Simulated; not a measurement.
All-electron atom: Pm3+ in [Xe] 4f4. Method: scalar-relativistic Kohn-Sham, AM05, spin-polarised, spherical densities, point nucleus; open shells are filled with parallel spins first (spin-orbit coupling, left out, can overturn this in heavy ions); computed with a radial shooting solver on a logarithmic mesh with Libxc functionals.

Normalised radial functions P(r) = r R(r), r in bohr:

r	5s up	5p up	4f up
0.002874	0.0901	0.0052	0.0000
0.003319	0.0993	0.0067	0.0000
0.003802	0.1084	0.0085	0.0000
0.004356	0.1177	0.0107	0.0000
0.005031	0.1274	0.0136	0.0000
0.005764	0.1363	0.0171	0.0000
0.006604	0.1444	0.0214	0.0000
0.007626	0.1517	0.0271	0.0000
0.008737	0.1567	0.0337	0.0000
0.01009	0.1592	0.0423	0.0000
0.01156	0.1580	0.0521	0.0000
0.01324	0.1524	0.0638	0.0001
0.0153	0.1406	0.0784	0.0001
0.01752	0.1228	0.0944	0.0002
0.02008	0.0978	0.1125	0.0003
0.02319	0.0630	0.1336	0.0005
0.02657	0.0223	0.1547	0.0008
0.03044	-0.0253	0.1759	0.0013
0.03515	-0.0809	0.1967	0.0021
0.04027	-0.1350	0.2126	0.0034
0.04651	-0.1885	0.2221	0.0055
0.05328	-0.2289	0.2208	0.0086
0.06104	-0.2521	0.2060	0.0134
0.0705	-0.2497	0.1719	0.0210
0.08077	-0.2158	0.1202	0.0317
0.09254	-0.1482	0.0498	0.0471
0.1069	-0.0428	-0.0412	0.0704
0.1224	0.0787	-0.1348	0.1011
0.1414	0.2107	-0.2282	0.1451
0.162	0.3135	-0.2945	0.1998
0.1856	0.3682	-0.3224	0.2687
0.2143	0.3489	-0.2944	0.3579
0.2456	0.2469	-0.2069	0.4567
0.2814	0.0718	-0.0654	0.5665
0.3249	-0.1593	0.1208	0.6885
0.3723	-0.3693	0.2963	0.8010
0.4265	-0.5134	0.4300	0.9013
0.4926	-0.5409	0.4841	0.9828
0.5643	-0.4244	0.4277	1.0280
0.6517	-0.1647	0.2534	1.0371
0.7467	0.1612	0.0054	1.0088
0.8554	0.4982	-0.2803	0.9484
0.9879	0.7935	-0.5685	0.8566
1.132	0.9633	-0.7797	0.7521
1.297	1.0066	-0.9005	0.6388
1.498	0.9266	-0.9185	0.5171
1.716	0.7677	-0.8427	0.4072
1.966	0.5732	-0.7030	0.3071
2.27	0.3744	-0.5233	0.2159
2.601	0.2228	-0.3580	0.1461
3.004	0.1126	-0.2138	0.0900
3.441	0.0514	-0.1168	0.0528
3.943	0.0202	-0.0562	0.0283
4.553	0.0062	-0.0221	0.0131
5.217	0.0017	-0.0077	0.0056

5s up: eigenvalue -70.106 eV, 4 radial nodes at r = 0.0284, 0.112, 0.295, 0.700 bohr, <r> = 1.40 bohr, 90 % of the charge inside 2.00 bohr. 5p up: eigenvalue -49.652 eV, 3 radial nodes at r = 0.100, 0.297, 0.749 bohr, <r> = 1.60 bohr, 90 % of the charge inside 2.32 bohr. 4f up: eigenvalue -32.912 eV, 0 radial nodes, <r> = 0.927 bohr, 90 % of the charge inside 1.57 bohr.

The calculation behind this needed 0.35 s on one thread (processor not recorded).
